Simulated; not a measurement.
Results of a calculation; reference values are marked as such.
Species: Cu V. Configuration: [Ar] 3d7 (the NIST ground configuration).

Code: a radial shooting solver on a logarithmic mesh with Libxc functionals. Model: non-relativistic Kohn-Sham, exchange-only PBE, spin-unpolarised, spherical densities, point nucleus.

Energy parts (hartree):
part                   energy
total             -1634.35804
kinetic            1634.35804
electron-nucleus  -3850.36398
Hartree             645.19046
exchange            -63.54257

Orbitals (lengths in bohr, moments of r in powers of bohr):
orbital  occ.  eigenvalue (hartree)   <1/r>
1s          2             -324.0416   28.51
2s          2             -40.84194   6.192
2p          6             -36.12853   6.155
3s          2              -6.56329   1.997
3p          6              -5.08212   1.880
3d          7              -2.57356   1.596
4s          0              -1.73593  0.6830
4p          0              -1.39561  0.6082

The highest occupied level is 3d at -70.030 eV. The electron density at the nucleus is 1.664e+04 e/bohr^3. Summed over all electrons, <r^2> = 11.04 bohr^2, which gives a Langevin (diamagnetic) susceptibility term of -8.75 x 10^-6 cm^3/mol. Virial ratio -V/T = 2.00000. For comparison, the ionisation energy in NIST's Atomic Spectra Database is 80 eV (semi-empirical). In exact Kohn-Sham theory the highest level is minus the ionisation energy, but local and semilocal functionals leave it too shallow, through self-interaction and a potential that decays too fast; potentials with the right tail come closer. The density falls to 0.001 e/bohr^3 at r = 2.45 bohr.

Beside tabulated values, note that spin-unpolarised runs miss the spin-polarisation part of the exchange energy of open shells.

Time and hardware: the run behind this took 0.07 s (wall time) on one thread (processor not recorded).
